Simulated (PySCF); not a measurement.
Molecules (atom-mapped SMILES):
1. `[CH3:1][CH2:2][CH2:3][NH:4][CH3:5]`
2. `[CH3:1][O:2][GeH3:3]`
3. `[CH3:1][CH2:2][O:3][C:4]([CH3:5])([CH3:6])[CH3:7]`
4. `[OH:1][C@@H:2]1[CH2:3][C@@H:4]1[F:5]`
5. `[CH3:1][CH2:2][CH2:3][CH2:4][O:5][CH2:6][CH3:7]`
6. `[CH2:1]=[CH:2]/[CH:3]=[CH:4]/[NH:5][C:6]([CH3:7])=[O:8]`
7. `[CH3:1][CH2:2][O:3][CH2:4][CH:5]([CH3:6])[CH3:7]`

Couplings at B3LYP/pcJ-1 (pcSseg-1 on atoms past Ar), PySCF 2.14, geometries PBE0-D3(BJ)/def2-SVP, gas phase, one conformer each, non-relativistic. The small spin–dipole term is missing from some H,H and C,H values.

**Question.** Order these C–H bonds by ¹J(C,H), smallest first (hydrogens on one carbon that are equivalent are averaged).
A. molecule 1, H on C3
B. molecule 4, H on C2
C. molecule 2, H on C1
D. molecule 6, H on C4
E. molecule 4, H on C4

**Answer.** A (134 Hz, sp3 CH2 bonded to N), C (145 Hz, methyl carbon bonded to O), D (182 Hz, alkene carbon bearing nitrogen), B (194 Hz, three-membered-ring carbon), E (205 Hz, three-membered-ring carbon).

One-bond C–H couplings grow with the s character of the carbon hybrid and with electronegative substituents on the carbon.

Cost: 7 timed runs behind this (inputs of 9 to 21 atoms) took 13 s to 2.5 min of wall time each (median 71 s), on one thread of Arm Neoverse V1 or Intel Xeon 6975P-C (where recorded). Some hosts were shared with other jobs, which can slow a run.
